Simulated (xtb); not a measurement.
Someone meant to run GFN2-xTB (xtb) on C₅H₇ (SMILES [CH-]1CC12CC2), charge -1, singlet, at a GFN2-xTB geometry.

Input for xtb:
```
$ xtb mol.xyz --gfn 2 --chrg -1 --uhf 0 --json

# file mol.xyz
12

C    -0.01580959    0.12662739    0.05851922
C    -0.09445740    0.80972329    1.36708915
C    -0.02035734   -0.71718537    1.28371884
C     0.75342229   -0.00950193   -1.22011613
C    -0.76468125    0.03212295   -1.22208507
H     0.90969779    1.23461570    1.64734522
H    -0,92247932   -1.29616663    1.51082773
H     0.88562822   -1.31644128    1.47810417
H     1.22867314   -0.95378861   -1.48683724
H     1.28263636    0.84950132   -1.62856106
H    -1.29088796   -0.88511873   -1.48542912
H    -1.24196831    0.91668013   -1.63820589
```

Output, abridged:

```
   ID    Z sym.   atoms
    1    6 C      1-5
    2    1 H      6-12

           -------------------------------------------------
          |                Calculation Setup                |
           -------------------------------------------------

           -------------------------------------------------
          |                 G F N 2 - x T B                 |
           -------------------------------------------------

          ...................................................
          :                      SETUP                      :
          :.................................................:
          :  # basis functions                  27          :
          :  # atomic orbitals                  27          :
          :  # shells                           17          :
          :  # electrons                        28          :
          :  max. iterations                   250          :
          :  Hamiltonian                  GFN2-xTB          :
          :  restarted?                      false          :
          :  GBSA solvation                  false          :
          :  PC potential                    false          :
          :  electronic temp.          300.0000000     K    :
          :  accuracy                    1.0000000          :
          :  -> integral cutoff          0.2500000E+02      :
          :  -> integral neglect         0.1000000E-07      :
          :  -> SCF convergence          0.1000000E-05 Eh   :
          :  -> wf. convergence          0.1000000E-03 e    :
          :  Broyden damping             0.4000000          :
          :  net charge                         -1          :
          :  unpaired electrons                  0          :
          ...................................................

 iter      E             dE          RMSdq      gap      omega  full diag
   1    -14.3628255 -0.143628E+02  0.351E+00    7.48       0.0  T
   2    -14.4317135 -0.688880E-01  0.252E+00    5.30       1.0  T
   3    -14.4367915 -0.507803E-02  0.140E+00    5.87       1.0  T
   4    -14.4371187 -0.327174E-03  0.250E-01    5.82       1.0  T
   5    -14.4372062 -0.874875E-04  0.102E-01    5.87       1.0  T
   6    -14.4372124 -0.622741E-05  0.416E-02    5.87       1.0  T
   7    -14.4372153 -0.290257E-05  0.142E-02    5.87       2.0  T
   8    -14.4372157 -0.393166E-06  0.489E-03    5.88       5.9  T
   9    -14.4372157 -0.761217E-08  0.168E-03    5.87      17.2  T
[...]
         :: total energy             -13.747185862375 Eh    ::
[...]
    11   1 H        0.925    -0.052     4.150     3.186
    12   1 H        0.925    -0.045     3.962     3.113

 Mol. C6AA /au·bohr⁶  :       1534.579506
 Mol. C8AA /au·bohr⁸  :      33801.585858
 Mol. α(0) /au        :         59.136251

Wiberg/Mayer (AO) data.
largest (>0.10) Wiberg bond orders for each atom

 ---------------------------------------------------------------------------
     #   Z sym  total        # sym  WBO       # sym  WBO       # sym  WBO
 ---------------------------------------------------------------------------
     1   6 C    3.851 --     2 C    0.992     3 C    0.983     5 C    0.941
                             4 C    0.918
     2   6 C    3.004 --     1 C    0.992     3 C    0.946     6 H    0.940
     3   6 C    3.598 --     1 C    0.983     2 C    0.946     7 H    0.818
                             8 H    0.801
     4   6 C    3.896 --    10 H    0.977     9 H    0.974     5 C    0.953
                             1 C    0.918
     5   6 C    3.908 --    12 H    0.977    11 H    0.975     4 C    0.953
                             1 C    0.941
     6   1 H    0.971 --     2 C    0.940
     7   1 H    0.980 --     3 C    0.818     8 H    0.155
     8   1 H    1.000 --     3 C    0.801     7 H    0.155
     9   1 H    0.996 --     4 C    0.974
    10   1 H    0.997 --     4 C    0.977
    11   1 H    0.997 --     5 C    0.975
    12   1 H    0.998 --     5 C    0.977
 ---------------------------------------------------------------------------

Topologies differ in total number of bonds
Writing topology from bond orders to xtbtopo.mol

molecular dipole:
                 x           y           z       tot (Debye)
 q only:       -0.281      -0.796      -0.727
   full:        0.533      -1.333      -1.347       5.004
molecular quadrupole (traceless):
                xx          xy          yy          xz          yz          zz
 q only:        2.486      -0.815       2.485      -1.020      -3.808      -4.971
  q+dip:        2.367      -0.393       3.275       2.384      -5.909      -5.642
   full:        2.593      -0.179       3.198       2.512      -6.173      -5.791

           -------------------------------------------------
          | TOTAL ENERGY              -13.747185862375 Eh   |
          | GRADIENT NORM               2.341167438376 Eh/α |
          | HOMO-LUMO GAP               5.875174202664 eV   |
           -------------------------------------------------

normal termination of xtb
```

### Question
What went wrong, and how is it mended?

### Answer
A coordinate of atom 7 has a decimal comma. The run ends without an error, but with the wrong result: -13.74719 Eh against -14.30772 Eh for the correct input (351.7 kcal/mol). Signs: gap 5.88 eV in place of 6.05 eV; gradient norm 2.341 Eh/bohr in place of 0.000 Eh/bohr. Mend: use a decimal point.
```diff
-H    -0,92247932   -1.29616663    1.51082773
+H     -0.92247932    -1.29616663     1.51082773
```
